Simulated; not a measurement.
A set of 12 reactions (ligand exchange), with CCSD(T)/CBS values in kJ/mol:

```json
{"reaction": "`[F][Zn][Cl]` + `OB(O)O` → `OB(O)[O][Zn][F]` + HCl", "ΔE": "94.9"}
{"reaction": "`FBO[SiH3]` + `N=CO` → `O/C=N/BF` + `O[SiH3]`", "ΔE": "62.9"}
{"reaction": "`CC(=S)[O][GeH3]` + `OCBCl` → `ClBC[O][GeH3]` + `CC(O)=S`", "ΔE": "-15.7"}
{"reaction": "`C[SiH2]O[SiH3]` + PH₃ → `C[SiH2]P` + `O[SiH3]`", "ΔE": "92.1"}
{"reaction": "`B[O][AlH][OH]` + NH₃ → `B[O][AlH][NH2]` + H₂O", "ΔE": "44.4"}
{"reaction": "`C=CS[Si](F)(F)F` + H₂S → `F[Si](F)(F)S` + `C=CS`", "ΔE": "-1.1"}
{"reaction": "`C[O][GaH][CH3]` + `CCNC` → `CC[N](C)[GaH][CH3]` + CH₃OH", "ΔE": "11.6"}
{"reaction": "`C=C[SiH2]S` + NH₃ → `N[SiH2]S` + `C=C`", "ΔE": "-45.8"}
{"reaction": "`C=C(F)S[SiH3]` + `CBN[SiH3]` → `CBN([SiH3])[SiH3]` + `C=C(F)S`", "ΔE": "21.4"}
{"reaction": "`C[Se][AlH][BH]S` + `O[SiH2]F` → `F[SiH2]OBS` + `C[Se][AlH2]`", "ΔE": "-127.3"}
{"reaction": "`N[SiH2][GeH3]` + `N[SiH2]S` → `N[SiH2]S[SiH2]N` + GeH₄", "ΔE": "-70.9"}
{"reaction": "`CC(C)[NH][GaH][F]` + `O[SiH3]` → `[F][GaH][O][SiH3]` + `CC(C)N`", "ΔE": "-27.0"}
```

Computed with an electronic-structure code on PBE0-D4/def2-TZVP structures; ΔE is electronic, products minus reactants. CCSD(T)/CBS is the MP2 limit (def2-TZVPP, def2-QZVPP) plus CCSD(T) − MP2 in def2-TZVPP, frozen cores. This one scheme is used for every species. Functionals use def2-TZVPP. B3LYP here is the variant with VWN-RPA as its local correlation; programs differ in this. For Ga, Ge, Se outer-core shells are correlated without core-valence functions, which leaves a few kJ/mol of doubt a bond. Scalar relativity is left out up to krypton. One conformer a species, not always the lowest.

(1) Give the mean, mean absolute and largest difference (level minus CCSD(T)/CBS, kJ/mol) for: PBE-D4, PBE0-D4, B3LYP-D4, ωB97M-V, B2PLYP, r2SCAN, B3LYP, MP2/def2-TZVPP, SCS-MP2/def2-TZVPP, CCSD(T)/def2-TZVPP, HF/def2-QZVPP, SCS-MP2/def2-QZVPP, MP2/CBS(def2), CCSD/CBS(def2). (Best estimate.)

The largest T1 diagnostic in the set is 0.017, for `CC(O)=S` (customary mark 0.02).

CCSD(T)/CBS is a level of theory with its own doubt, and the functionals carry their triple-zeta basis error, so these figures describe this set and don't rank the functionals.

## Answers

(1) The calculation gave: 
```json
{"level": "PBE-D4", "mean": "-0.4", "mean absolute": "6.4", "largest": "-20.3"}
{"level": "PBE0-D4", "mean": "-0.2", "mean absolute": "4.4", "largest": "-13.5"}
{"level": "B3LYP-D4", "mean": "-0.6", "mean absolute": "3.0", "largest": "-8.5"}
{"level": "ωB97M-V", "mean": "-0.7", "mean absolute": "3.2", "largest": "8.0"}
{"level": "B2PLYP", "mean": "-0.6", "mean absolute": "4.9", "largest": "11.0"}
{"level": "r2SCAN", "mean": "-0.7", "mean absolute": "4.1", "largest": "10.8"}
{"level": "B3LYP", "mean": "0.2", "mean absolute": "7.3", "largest": "16.3"}
{"level": "MP2/def2-TZVPP", "mean": "-1.9", "mean absolute": "2.9", "largest": "-8.3"}
{"level": "SCS-MP2/def2-TZVPP", "mean": "-1.5", "mean absolute": "4.5", "largest": "8.6"}
{"level": "CCSD(T)/def2-TZVPP", "mean": "-0.9", "mean absolute": "2.4", "largest": "-9.0"}
{"level": "HF/def2-QZVPP", "mean": "0.9", "mean absolute": "14.8", "largest": "-29.1"}
{"level": "SCS-MP2/def2-QZVPP", "mean": "-1.0", "mean absolute": "3.5", "largest": "-8.1"}
{"level": "MP2/CBS(def2)", "mean": "-1.0", "mean absolute": "1.9", "largest": "-8.3"}
{"level": "CCSD/CBS(def2)", "mean": "0.3", "mean absolute": "2.3", "largest": "4.1"}
```

Wall times of runs on species here (2 to 18 atoms): PBE-D4/def2-TZVPP single point (44 runs), 0.2 to 12 s each on 2 to 4 threads, plus one NVIDIA H100 GPU for 5 of the runs; B3LYP-D4/def2-TZVPP single point (44 runs), 0.25 to 24 s each on 2 to 4 threads, plus one NVIDIA H100 GPU for 5 of the runs; wB97M-V/def2-TZVPP single point (44 runs), 0.55 to 41 s each on 2 to 4 threads, plus one NVIDIA H100 GPU for 5 of the runs; CCSD(T)/def2-QZVPP single point (13 runs), 0.95 s to 9.2 min each on 2 to 4 threads, plus one NVIDIA H100 GPU for 4 of the runs; MP2/def2-QZVPP single point (29 runs), 4.3 to 69 s each on 2 to 4 threads, plus one NVIDIA H100 GPU for 5 of the runs; PBE0-D4/def2-TZVP vibrational analysis (35 runs), 0.8 s to 6.1 min each on 2 to 4 threads, plus one NVIDIA H100 GPU for 2 of the runs. They ran on various AMD EPYC, Arm Neoverse and Intel Xeon processors (where recorded). Some hosts and some GPUs were shared with other jobs. The program was a development build.
